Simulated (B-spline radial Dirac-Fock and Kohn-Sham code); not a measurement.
**Ionisation of each subshell: U⁴⁸⁺**

System: uranium as U⁴⁸⁺, configuration [Kr] 4d8; nuclear rms radius 5.8571 fm (A = 238).

Model: Dirac-Fock energy differences between relaxed states, corrected for Breit and QED terms. Program: a radial atomic solver. The model has no electron correlation. Energies are counted from the vacuum level. Not every subshell is listed.

All terms are in eV, carry their sign (relaxation lowers the binding energy) and add up to the binding energy; ⟨r⟩ is the mean radius of the orbital in the initial state.

| subshell | −ε (Koopmans) | relaxation | Gaunt | retardation | QED | binding energy | ⟨r⟩ (bohr) |
| --- | --- | --- | --- | --- | --- | --- | --- |
| K (1s) | 118749.5 | -72.59 | -533.23 | 51.77 | -256.15 | 117939.3 | 0.014 |
| L1 (2s) | 24244.9 | -31.48 | -66.29 | 5.29 | -42.38 | 24110.0 | 0.057 |
| L2 (2p1/2) | 23435.3 | -37.11 | -110.62 | 10.70 | -3.32 | 23294.9 | 0.046 |
| L3 (2p3/2) | 19603.7 | -31.26 | -70.83 | 16.72 | -5.52 | 19512.8 | 0.056 |
| M1 (3s) | 7881.8 | -9.34 | -14.18 | 1.18 | -10.16 | 7849.2 | 0.146 |
| M2 (3p1/2) | 7519.4 | -10.50 | -23.06 | 1.88 | -1.11 | 7486.6 | 0.137 |
| M3 (3p3/2) | 6609.4 | -8.57 | -14.64 | 3.56 | -1.54 | 6588.3 | 0.155 |
| N1 (4s) | 3490.2 | -1.62 | -4.46 | 0.45 | -3.17 | 3481.4 | 0.300 |
| N2 (4p1/2) | 3323.1 | -1.76 | -7.02 | 0.64 | -0.33 | 3314.6 | 0.296 |
| N3 (4p3/2) | 3037.3 | -1.41 | -4.43 | 1.18 | -0.49 | 3032.1 | 0.322 |
| N4,5 (4d) | 2747.2 | -1.53 | -2.50 | 0.41 | 0.11 | 2743.7 | 0.318 |

For the deepest level, K (1s), the Breit terms make up -0.408 % of the binding energy, QED -0.217 % and orbital relaxation -0.062 %.

Spin-orbit splittings: 2p 3782.2 eV, 3p 898.4 eV, 4p 282.5 eV.

Going to the tabulated ground configuration of the next ion removes an electron from N4,5 (4d), computed at 2743.7 eV. NIST lists 2718 ± 4 eV as the ionisation energy of this species (theoretical), -25.65 eV from the computed value. Where a p, d or f shell is open in either ion the computed value averages over both j values and all terms, while the table refers to the lowest levels; that difference holds spin-orbit splitting (largest in heavy or highly charged ions), term energies where several electrons share open shells, and correlation, and it can reach 10 % or more.
